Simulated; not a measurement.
Results of a calculation; reference values are marked as such.
Problem. Species: Og I. Configuration: [Rn] 5f14 6d10 7s2 7p6 (a chosen configuration; the ground configuration is not known). Level of theory: non-relativistic Kohn-Sham, PBE, spin-polarised, spherical densities, point nucleus; relativity is left out, which matters for an element this heavy (a radial shooting solver on a logarithmic mesh with Libxc functionals). Some entries of the table are withheld. Estimate them.

orbital  occ.  eigenvalue (eV)  r(max) (bohr)
1s          2        -168438.8       0.008502
2s          2        -30754.72        0.04570
2p          6        -29992.22        0.03527
3s          2        -8458.422         0.1217
3p          6        -8064.775         0.1135
3d         10        -7328.495        0.08757
4s          2        -2480.771         0.2573
4p          6        -2283.702         0.2525
4d         10        -1912.532         0.2384
4f         14        -1388.092         0.1939
5s          2              (1)         0.4971
5p          6        -569.5851         0.5027
5d         10        -406.2616         0.5135
5f         14        -192.1658         0.5315
6s          2        -132.4387         0.9673
6p          6         -99.7783          1.013
6d         10         -45.2480          1.136
7s          2              (2)          2.108
7p          6          -7.3141          2.400

Solution. 
(1) 5s eigenvalue (eV): -658.6370
(2) 7s eigenvalue (eV): -14.8640

Timing: the calculation behind this took 0.55 s (wall time) on one thread (processor not recorded).
